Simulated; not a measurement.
Species: C2+. Configuration: [He] 2s2. Method: non-relativistic Kohn-Sham, exchange-only PBE, spin-polarised, spherical densities, point nucleus; computed with a radial shooting solver on a logarithmic mesh with Libxc functionals.

Unscreened Slater integrals over Kohn-Sham orbitals (hartree). They are taken over the spin-up orbitals.

F0(2s,2s): 0.66200
F0(2s,1s): 0.93034
G0(2s,1s): 0.075396
F0(1s,1s): 3.4886

The run behind this took 0.05 s (wall time) on one thread (processor not recorded).
